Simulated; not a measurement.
Results of a calculation; reference values are marked as such.
Question: Species: Md3+. Configuration: [Rn] 5f12. Code: a radial shooting solver on a logarithmic mesh with Libxc functionals. Model: scalar-relativistic Kohn-Sham, B86b exchange with PBE correlation, spin-polarised, spherical densities, finite nucleus; open shells are filled with parallel spins first (spin-orbit coupling, left out, can overturn this in heavy ions); Fermi nuclear charge, rms radius 5.89 fm (estimated from 0.836 A^(1/3) + 0.57 fm). Some entries of the table are withheld. Estimate them.

| orbital | occ. | eigenvalue (eV) | <r^2> (bohr^2) | r(max) (bohr) |
|---|---|---|---|---|
| 1s down | 1 | -146251.4 | 0.0001987 | 0.006776 |
| 1s up | 1 | -146251.4 | 0.0001987 | 0.006776 |
| 2s up | 1 | -28402.84 | 0.002930 | 0.04154 |
| 2s down | 1 | -28402.83 | 0.002930 | 0.04154 |
| 2p up | 3 | -22729.50 | 0.002774 | 0.03659 |
| 2p down | 3 | -22729.49 | 0.002774 | 0.03659 |
| 3s up | 1 | -7400.463 | 0.01882 | 0.1184 |
| 3s down | 1 | -7400.155 | 0.01882 | 0.1184 |
| 3p up | 3 | -5858.216 | 0.02105 | 0.1237 |
| 3p down | 3 | -5857.885 | 0.02105 | 0.1237 |
| 3d up | 5 | -4708.132 | 0.01770 | 0.1016 |
| 3d down | 5 | -4707.870 | 0.01770 | 0.1016 |
| 4s up | 1 | -2004.911 | 0.08518 | 0.2626 |
| 4s down | 1 | -2004.719 | 0.08518 | 0.2626 |
| 4p up | 3 | -1503.097 | 0.1023 | 0.2854 |
| 4p down | 3 | -1502.942 | 0.1023 | 0.2854 |
| 4d up | 5 | -1064.794 | 0.1105 | 0.2879 |
| 4d down | 5 | -1064.619 | 0.1105 | 0.2879 |
| 4f up | 7 | -624.4869 | 0.1040 | 0.2458 |
| 4f down | 7 | -624.1979 | 0.1040 | 0.2458 |
| 5s up | 1 | -485.6988 | 0.3457 | 0.5333 |
| 5s down | 1 | -484.8036 | 0.3453 | 0.5331 |
| 5p up | 3 | -324.3844 | 0.4480 | 0.5983 |
| 5p down | 3 | -323.2489 | 0.4474 | 0.5979 |
| 5d up | 5 | -173.5713 | 0.6018 | 0.6658 |
| 5d down | 5 | -172.2791 | 0.6013 | 0.6653 |
| 6s up | 1 | -92.1408 | 1.645 | 1.112 |
| 6s down | 1 | -91.0824 | 1.654 | 1.114 |
| 6p up | 3 | (1) | 2.604 | 1.352 |
| 6p down | 3 | (2) | 2.631 | 1.357 |
| 5f up | 7 | (3) | 1.278 | 0.7991 |
| 5f down | 5 | (4) | 1.300 | 0.7990 |

Answer: 
(1) 6p up eigenvalue (eV): -54.2243
(2) 6p down eigenvalue (eV): -53.4980
(3) 5f up eigenvalue (eV): -36.3966
(4) 5f down eigenvalue (eV): -35.1736

Cost: the calculation behind this took 0.34 s on one thread (processor not recorded).
